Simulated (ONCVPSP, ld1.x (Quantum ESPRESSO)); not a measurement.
# Pseudopotentials across the periodic table

Generated with ld1.x 7.5 (TM, RRKJ, ultrasoft, PAW), atompaw 4.2 or ONCVPSP 4.0.1. The cutoff is in Ry: for ld1.x and atompaw files where the sum of valence levels is converged to 10 mRy in a Bessel basis, for ONCV files where the hardest occupied wave has 1 mHa per electron of residual kinetic energy. The error is the largest all-electron minus pseudo excitation energy over each file’s own test configurations (ionisations up to +4, promotions, holes and added fractions of an electron), all of which were solved. The labels leave out finer settings (local radius, basis sizes, second energies), which also bear on the numbers. Spin-polarised tests are not counted. The rows are a selection from randomly drawn settings: files with unsolved tests, undetermined cutoffs or missed reference levels are left out.

A true bound ghost makes a file unfit for plane-wave use even where its test errors are small: the radial tests pick states by their node count and pass the ghost by.

| element | potential | cutoff (Ry) | largest error (meV) | bound ghosts |
| --- | --- | --- | --- | --- |
| O | ONCV, PBE, scalar-relativistic, rc 0.80/1.30/1.05 (spd), local smoothed, core correction yes, reference 2s2 2p3.5, qcut 8.5/10.7/9.8, projectors 2/3/2 | 77 | +1317 | none |
| Mn | PAW, PBE, scalar-relativistic, rc 1.35/1.35/1.05 (spd), local smoothed, core correction yes, reference 3s2 3p6 3d5 4s1.5 4p0.5 | 90 | +116 | none |
| As | ONCV, BLYP, fully relativistic, rc 1.65/1.15/0.65 (spd), local smoothed, core correction yes, reference 3p6 3d10 4s2 4p2, qcut 3.5/11.5/21.6, projectors 1/2/3 | 386 | +33 | s |
| Ta | ONCV, PBE, scalar-relativistic, rc 1.65/1.65/1.90 (spd), local smoothed, core correction yes, reference 5s2 5p6 5d3 6s2, qcut 7.3/9.6/5.9, projectors 2/2/2 | 54 | +5.3 | none |
| Pt | ONCV, LDA (Perdew-Zunger), scalar-relativistic, rc 1.50/1.60/1.70 (spd), local smoothed, core correction yes, reference 5s2 5p6 5d8, qcut 7.6/10.1/10.8, projectors 2/1/2 | 59 | +43 | none |
| Au | ONCV, PBE, scalar-relativistic, rc 1.55/1.10/1.90/0.75 (spdf), local f, core correction yes, reference 4f14 5s2 5p6 5d9, qcut 9.4/5.9/9.4/22.9, projectors 3/2/1/0 | 466 | +7.0 | s, p, d |
| Po | TM, LDA (PZ), fully relativistic, rc 1.75/1.90 (sp), local smoothed, core correction no, reference 6s2 6p3.75 | 30 | +118 | d |
| Pu | ONCV, PBEsol, scalar-relativistic, rc 2.35/1.80/4.00/1.60 (spdf), local smoothed, core correction yes, reference 5f5.5 6s2 6p6 6d0.5 7s2, qcut 4.7/4.9/3.4/10.2, projectors 2/3/2/2 | 82 | -74 | s, d |

(1) Fill in the row for Am: ONCV, PW91, scalar-relativistic, rc 3.65/3.55/2.90/1.65 (spdf), local smoothed, core correction yes, reference 5f6.5 6d0.5 7s2, qcut 1.8/2/3.3/11.7, projectors 1/2/2/2.

(2) Fill in the row for Pt: ONCV, LDA (Perdew-Wang 92), scalar-relativistic, rc 1.50/1.60/2.10/0.80 (spdf), local f, core correction no, reference 4f14 5s2 5p6 5d9.5 6s0.5, qcut 6.9/8.9/6.6/15.5, projectors 2/2/2/0.

Results:

(1) cutoff 96 Ry, largest error -318 meV, bound ghosts: s, p.

(2) cutoff 1109 Ry, largest error -3.6 meV, bound ghosts: s, p.

Run times: 10 timed runs behind this took 3.8 to 11 s of wall time each (median 4.9 s), on one thread (processor not recorded).
